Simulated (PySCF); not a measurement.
## $^{29}$Si shieldings along a series

GIAO PBE0/pcSseg-1 on GFN2-xTB geometries (PySCF 2.14.0 with density-fitted response routines, gas phase, non-relativistic):

| SMILES | IAO charge (e) of Si | σ(Si) (ppm) |
| --- | --- | --- |
| C=CCNC(=O)[C@H](C)O[SiH3] | 0.858 | 399.4 |
| CNC(=O)[C@H](C)CO[SiH3] | 0.872 | 385.0 |
| CC[C@H](O[SiH3])C(=O)NC | 0.856 | 400.6 |
| C[C@H]1O[SiH2]CNC1=O | 1.014 | 381.4 |
| C=C(O[SiH3])C(=O)NC | 0.867 | 390.6 |
| CNC(=O)[C@@H](C)OC[SiH3] | 0.623 | 422.4 |

Question: Fit σ(Si) as a line in the IAO charge of Si. How well does it hold?

Answer: σ = 489.2 − 109.2 x, with x in e; correlation -0.93, rms deviation 4.9 ppm, largest 9.0 ppm at `CNC(=O)[C@H](C)CO[SiH3]`. A charge says how many electrons sit at the atom, not how easily they circulate, so such a line holds only within like compounds.

Question: A further member, `CNC(=O)[C@@H](C=O)O[SiH3]`, has x = 0.844. What does the line predict, and what does the calculation give?

Answer: The line gives 397.0 ppm; the calculation 389.0 ppm, a difference of -8.0 ppm, outside the usual scatter of the fit.

Cost: 7 timed runs behind this (PBE0/pcSseg-1 NMR shielding; inputs of 17 to 23 atoms) needed 33 to 69 s of wall time each (median 53 s), on one thread of Arm Neoverse V1 or Arm Neoverse V2. The hosts were shared with other jobs.
